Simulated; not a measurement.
Species: Lr+. Configuration: [Rn] 5f14 7s2 (the NIST ground configuration).

Calculated with a radial shooting solver on a logarithmic mesh with Libxc functionals: scalar-relativistic Kohn-Sham, BLYP, spin-polarised, spherical densities, finite nucleus; Fermi nuclear charge, rms radius 5.95 fm (estimated from 0.836 A^(1/3) + 0.57 fm).

Energy parts (hartree):
part                       energy
total                 -37493.2771
kinetic                46607.4604
electron-nucleus      -97205.0178
Hartree                13687.4474
exchange-correlation    -583.1670

Orbitals (lengths in bohr, moments of r in powers of bohr; <r^-3> diverges for s and p1/2):
orbital  occ.  eigenvalue (hartree)  <r^-3>
1s          2             -5650.838       -
2s          2             -1105.939       -
2p          6             -876.1216   78130
3s          2             -289.1215       -
3p          6             -226.8977   19830
3d         10             -182.1231    1956
4s          2             -78.48412       -
4p          6             -58.26238    5529
4d         10             -41.19835   507.7
4f         14             -24.27718   117.9
5s          2             -18.57231       -
5p          6             -12.02266    1466
5d         10              -6.09297   113.9
5f         14              -0.71678   14.74
6s          2              -2.88296       -
6p          6              -1.38133   217.5
7s          2              -0.41968       -

The highest occupied level is 7s at -11.420 eV. The electron density at the nucleus is 1.783e+07 e/bohr^3 (large components only).

Time and hardware: the calculation behind this took 0.34 s on one thread (processor not recorded).
